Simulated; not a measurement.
Results of a calculation; reference values are marked as such.
All-electron atom: the plutonium ion Pu0.5+ in [Hg] 5f(up 3, down 3) 7s2 6p(up 3, down 2.5) (fractional occupations, a model configuration).

Level of theory: scalar-relativistic Kohn-Sham, r2SCAN, spin-polarised, spherical densities, finite nucleus; meta-GGA in the generalised Kohn-Sham scheme; Fermi nuclear charge, rms radius 5.8948 fm (a radial shooting solver on a logarithmic mesh with Libxc functionals).

Energy parts (eV):
| part | energy |
|---|---|
| total | -804154.95 |
| kinetic | 953070.25 |
| electron-nucleus | -2042011.44 |
| Hartree | 298139.79 |
| exchange-correlation | -13353.55 |

Orbitals (lengths in bohr, moments of r in powers of bohr):
orbital  occ.  eigenvalue (eV)       <r^4>
1s up       1        -122315.6   1.748e-07
1s down     1        -122315.5   1.748e-07
2s up       1        -23100.59  0.00002367
2s down     1        -23100.58  0.00002367
2p up       3        -19055.98  0.00002202
2p down     3        -19055.96  0.00002202
3s up       1        -5891.045   0.0008320
3s down     1        -5891.036   0.0008320
3p up       3        -4770.144    0.001009
3p down     3        -4770.132    0.001009
3d up       5        -3824.504   0.0007831
3d down     5        -3824.490   0.0007831
4s up       1        -1531.153     0.01660
4s down     1        -1531.126     0.01660
4p up       3        -1164.020     0.02324
4p down     3        -1163.993     0.02324
4d up       5        -802.8293     0.02910
4d down     5        -802.7987     0.02910
4f up       7        -424.6996     0.03250
4f down     7        -424.6682     0.03249
5s up       1        -346.3415      0.2956
5s down     1        -346.2666      0.2957
5p up       3        -232.0315      0.4882
5p down     3        -231.9829      0.4878
5d up       5        -112.9332      0.9954
5d down     5        -112.8703      0.9910
5f up       3          -6.5363       14.78
5f down     3          -6.3074       15.01
6s up       1         -55.0810       7.338
6s down     1         -54.5711       7.304
6p up       3         -27.9304       18.40
6p down   2.5         -27.3807       18.67
7s up       1          -6.9451       417.0
7s down     1          -6.9315       420.8

The highest occupied level is 5f down at -6.307 eV. The density falls to 0.001 e/bohr^3 at r = 5.10 bohr.

The calculation behind this took 0.34 s of wall time on one thread (processor not recorded).
